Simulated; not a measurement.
Program: an electronic-structure code. Geometries: PBE0-D4/def2-TZVP. ΔE: electronic, gas phase. CCSD(T)/CBS is the MP2 limit (def2-TZVPP, def2-QZVPP) plus CCSD(T) − MP2 in def2-TZVPP, frozen cores. DFT in def2-TZVPP. For Ge outer-core shells are correlated without core-valence functions, which leaves a few kJ/mol of doubt a bond. Scalar relativity is left out up to krypton. One conformer a species, not always the lowest.

Consider the ligand exchange at the Si–C bond: `N[SiH2][CH2][GeH3]` + CH₃NH₂ → `CN[SiH2]N` + `[CH3][GeH3]`.

**Question.** Is it downhill or uphill in electronic energy at CCSD(T)/CBS, and by how much? (Best estimate.)

**Answer.** The program gave: Downhill: ΔE = -56.6 kJ/mol.

**Question.** What do these levels give: ωB97M-V, PBE0, CCSD(T)/def2-TZVPP, HF/def2-QZVPP, MP2/def2-QZVPP, SCS-MP2/def2-QZVPP? (Estimate.)

**Answer.** Computed: ωB97M-V -58.2, PBE0 -57.1, CCSD(T)/def2-TZVPP -57.2, HF/def2-QZVPP -69.2, MP2/def2-QZVPP -58.4, SCS-MP2/def2-QZVPP -60.5 kJ/mol.

Largest T1 diagnostic among the species: 0.011.

In def2-TZVPP, CCSD(T) changes the Hartree–Fock value by +11.0 kJ/mol (the triples alone add +1.6 kJ/mol) and MP2 changes it by +9.8 kJ/mol. The D4 term adds +4.0 kJ/mol with B3LYP and +2.4 kJ/mol with PBE0; it sums over pairs of atoms, weighted by their polarisabilities, and B3LYP, whose exchange is more repulsive, gets the larger term.

B3LYP here is the variant with VWN-RPA as its local correlation; programs differ in this.

Wall-clock times of runs on species here (7 to 13 atoms): PBE0-D4/def2-TZVPP single point (4 runs), 1.1 to 3.4 s each; wB97M-V/def2-TZVPP single point (4 runs), 4.1 to 13 s each; MP2/def2-QZVPP single point (4 runs), 4.9 to 34 s each; PBE0-D4/def2-TZVP vibrational analysis (3 runs), 25 to 99 s each. They ran on 2 to 4 threads of AMD EPYC 7B13 or Arm Neoverse V2 (where recorded). Some hosts were shared, so the times are rough. The program was a development build.
